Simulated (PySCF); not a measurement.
## Stretching FrS

Set-up: basis Fr cc-pVTZ-X2C, S cc-pVTZ-DK; spin-free X2C with a Gaussian nucleus; PySCF 2.14. Energies in eV from Fr + S in their ground configurations at the same level. State: ²Π (doublet), unpaired electrons π ↑.

All columns are UHF. A positive dipole means Fr(−)S(+).

| R (Å) | E (eV) | μ (D) | Mulliken charge on Fr (basis-dependent) | HOMO (eV) | LUMO (eV) | Mayer bond order | ⟨S²⟩ |
| --- | --- | --- | --- | --- | --- | --- | --- |
| 2.690 | -0.704 | -8.26 | 0.59 | -7.11 | -0.01 | 0.73 | 0.76 |
| 2.815 | -1.127 | -9.11 | 0.62 | -7.15 | -0.07 | 0.67 | 0.76 |
| 2.940 | -1.383 | -9.91 | 0.65 | -7.13 | -0.13 | 0.63 | 0.76 |
| 3.034 | -1.495 | -10.49 | 0.67 | -7.03 | -0.17 | 0.61 | 0.76 |
| 3.128 | -1.555 | -11.04 | 0.68 | -6.90 | -0.21 | 0.59 | 0.76 |
| 3.222 | -1.576 | -11.59 | 0.69 | -6.78 | -0.25 | 0.58 | 0.76 |
| 3.347 | -1.559 | -12.29 | 0.70 | -6.63 | -0.31 | 0.57 | 0.76 |
| 3.503 | -1.488 | -13.15 | 0.70 | -6.46 | -0.37 | 0.56 | 0.76 |
| 3.691 | -1.360 | -14.16 | 0.71 | -6.28 | -0.45 | 0.55 | 0.76 |
| 3.941 | -1.154 | -15.48 | 0.72 | -6.05 | -0.55 | 0.53 | 0.76 |

A fit through these points gives, at Re = 3.236 Å, μ = -11.67 D and dμ/dR = -5.70 D/Å; the reduced mass is 27.96 u.

Q: How strong is the fundamental in the double-harmonic approximation, I = 42.26·(dμ/dR)²/μred km/mol?

A: I = 42.26·(-5.70)²/27.96 = 49.1 km/mol at UHF.

These are scalar-relativistic numbers at best; spin–orbit coupling would shift them, the dissociation energy most. Hartree–Fock leaves out correlation, which carries a large part of most bond energies and some tenths to 1 eV of ionisation energies. The state was picked by a PBE0 search and need not be the measured ground state.
